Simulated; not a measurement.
Reactions of C2H5NSSi, SMILES `[SiH3]SC1=CN1`.

Gas-phase electronic energies from the program, PBE0-D4/def2-TZVP geometries. CCSD(T)/CBS is the MP2 limit (def2-TZVPP, def2-QZVPP) plus CCSD(T) − MP2 in def2-TZVPP, frozen cores. This one scheme is used for every species, atoms too. Functionals use def2-TZVPP. Open shells (•) are unrestricted, without spin–orbit coupling. Spin–orbit coupling would lower the free atoms: a little for C, S, Si. Each species was taken in one conformer, which may not be the lowest.

| reaction | CCSD(T)/CBS(def2) (kJ/mol) |
| --- | --- |
| `[SiH3]SC1=CN1` → 2 C• + 5 H• + N• + S• + Si• | 3435 |
| `[SiH3]SC1=CN1` + H₂O → `OC1=CN1` + `[SiH3]S` | 40 |
| `[SiH3]SC1=CN1` → `C[SiH](S)C#N` | -418 |
| `[SiH3]SC1=CN1` + NH₃ → `NC1=CN1` + `[SiH3]S` | 10 |
| `[SiH3]SC1=CN1` → `C[SiH2]SC#N` | ? |
| `[SiH3]SC1=CN1` → `N[SiH2]C1=CS1` | ? |
| `[SiH3]SC1=CN1` → `C1=N[SiH2]CS1` | -339 |

(1) Fill in the missing values. (Best estimate.)

Largest T1 diagnostic: 0.015, for `C1=N[SiH2]CS1`.

Results:

(1) Computed: `[SiH3]SC1=CN1` → `C[SiH2]SC#N`: -342.2 kJ/mol; `[SiH3]SC1=CN1` → `N[SiH2]C1=CS1`: -171.8 kJ/mol.

Wall-clock times of runs on species here (3 to 10 atoms): PBE0-D4/def2-TZVPP single point (10 runs), 0.2 to 3.2 s each; CCSD(T)/def2-TZVPP single point (10 runs), 0.3 s to 2.2 min each. They ran on 2 to 4 threads of various AMD EPYC and Arm Neoverse processors (where recorded). Some hosts were shared, so the times are rough. The program was a development build.
